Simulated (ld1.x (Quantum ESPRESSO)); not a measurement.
Building the ultrasoft potential for Ce (PBEsol, scalar-relativistic).

```json
{"Element": "cerium", "Generator": "ld1.x (Quantum ESPRESSO) 7.5", "Type": "ultrasoft", "Functional": "PBEsol", "Relativity": "scalar-relativistic", "Frozen core": "[Kr] 4d10", "Valence charge": "12", "Reference configuration": "4f1 5s2 5p6 5d1 6s1.75 6p0.25", "Partial waves": "5s (bound): rcut 2.20, rcutus 2.65 bohr; 6s (bound): rcut 2.20, rcutus 2.65 bohr; 5p (bound): rcut 2.65, rcutus 2.90 bohr; 6p (bound): rcut 2.65, rcutus 2.90 bohr; 5d (bound): rcut 3.15, rcutus 4.10 bohr; 5d channel at 0.4 Ry: rcut 3.15, rcutus 4.10 bohr; 4f (bound): rcut 1.00, rcutus 1.15 bohr; 4f channel at 2.65 Ry: rcut 1.00, rcutus 1.15 bohr", "Local potential": "all-electron potential smoothed inside 1.00 bohr (lloc = -1)", "Core correction": "none", "Augmentation charge": "PSQ, inside the norm-conserving radii"}
```

All-electron outer shells of the reference configuration (PBEsol, scalar-relativistic, ld1.x):

```tsv
shell	level (eV)	outermost node (bohr)	outermost maximum (bohr)
4p	-211.11	0.33	0.62
4d	-110.69	0.31	0.66
5s	-40.91	0.75	1.37
5p	-23.51	0.81	1.55
4f	-5.71	–	0.71
6s	-3.94	1.82	3.72
5d	-3.31	0.92	2.15
6p	-1.48	2.15	4.84
```

What the tests gave:

```json
{
 "Configuration tests": "test run stopped at test 5 of 7 (negative rho), 3 before it not solved; not counted: 4f1 5s2 5p6 5d1 6s1 6p0 (solver errors, printed error -3.6 eV); 4f1 5s2 5p6 5d1 6s0 6p0 (solver errors, printed error -4.4 eV); 4f2 5s2 5p6 5d0 6s2 6p0 (solver errors, printed error -134 meV)",
 "Lowest eigenvalue of the overlap operator": "-3.48 (d channel); it is negative, so in a basis up to 400 Ry S is not positive definite and the file is unfit for use",
 "Density cutoff estimated by the generator": "632 Ry"
}
```

The ghost test of this file was not conclusive. Its overlap operator is not positive definite in a basis up to 400 Ry (lowest eigenvalue s -0.10, p -0.69, d -3.48), so the file is unfit for use: the generalised eigenproblem breaks down once the basis is large enough, and its test numbers describe a broken file.

Generation and tests took about 3.5 s on one core of a shared server CPU.
